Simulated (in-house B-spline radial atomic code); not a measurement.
## Rf: [Xe] 4f14 5d10 5f14 6s2 (6p1/2)2 (6p3/2)3 (6d3/2)1 (6d5/2)2 7s2 (an excited or competing configuration)

Method: Dirac-Hartree-Fock, average of the jj configuration, Fermi nucleus of rms radius 5.95324 fm. Calculated with an all-electron radial atomic-structure program (B-spline basis).

Screening seen three ways: the hydrogenic charge with the same mean radius, Z_r = [3n² - l(l+1)]/(2<r>), the one with the same energy, Z_e = n√(-2ε), and Slater's rules. Values are occupation-weighted means over j. An effective charge above Z reflects the relativistic contraction of the inner shells.

| shell | electrons | ε (eV) | <r> (bohr) | Z_r | Z_e | Slater |
| --- | --- | --- | --- | --- | --- | --- |
| 1s | 2 | -158070 | 0.01124 | 133.40 | 107.79 | 103.70 |
| 2s | 2 | -31230 | 0.04624 | 129.76 | 95.82 | 99.85 |
| 2p | 6 | -25439 | 0.04466 | 111.95 | 86.48 | 99.85 |
| 3s | 2 | -8281.9 | 0.1213 | 111.28 | 74.02 | 92.75 |
| 3p | 6 | -6673.5 | 0.1273 | 98.20 | 66.44 | 92.75 |
| 3d | 10 | -5204.5 | 0.1188 | 88.37 | 58.67 | 82.85 |
| 4s | 2 | -2310.8 | 0.2612 | 91.90 | 52.13 | 76.25 |
| 4p | 6 | -1773 | 0.2837 | 81.07 | 45.66 | 76.25 |
| 4d | 10 | -1224.2 | 0.2963 | 70.88 | 37.94 | 64.85 |
| 4f | 14 | -732.3 | 0.2849 | 63.18 | 29.35 | 53.45 |
| 5s | 2 | -568.53 | 0.5299 | 70.77 | 32.32 | 46.35 |
| 5p | 6 | -389.93 | 0.5977 | 61.06 | 26.77 | 46.35 |
| 5d | 10 | -197.8 | 0.693 | 49.78 | 19.06 | 32.85 |
| 6s | 2 | -92.498 | 1.151 | 46.91 | 15.64 | 14.70 |
| 6p | 5 | -47.872 | 1.422 | 37.28 | 11.25 | 14.70 |
| 5f | 14 | -30.162 | 0.9275 | 33.96 | 7.44 | 21.45 |
| 7s | 2 | -7.9555 | 3.345 | 21.97 | 5.35 | 3.15 |
| 6d | 3 | -6.1079 | 2.607 | 19.56 | 4.02 | 4.30 |

The least bound orbital is 6d5/2 at -5.626 eV, while the most diffuse is 7s1/2 (<r> = 3.345 bohr against 2.705 bohr): energy order and size order differ. The part-filled 6p shell lies below the filled 7s shell in orbital energy.

For the 1s electron the small component carries 17.1 % of the norm, the zero-frequency Breit interaction raises the level by 793.9 eV, self-energy by 590.1 eV, and vacuum polarisation lowers it by 179.7 eV.

Run time: the calculation behind this took 2.2 s (wall time) on one thread (processor not recorded).
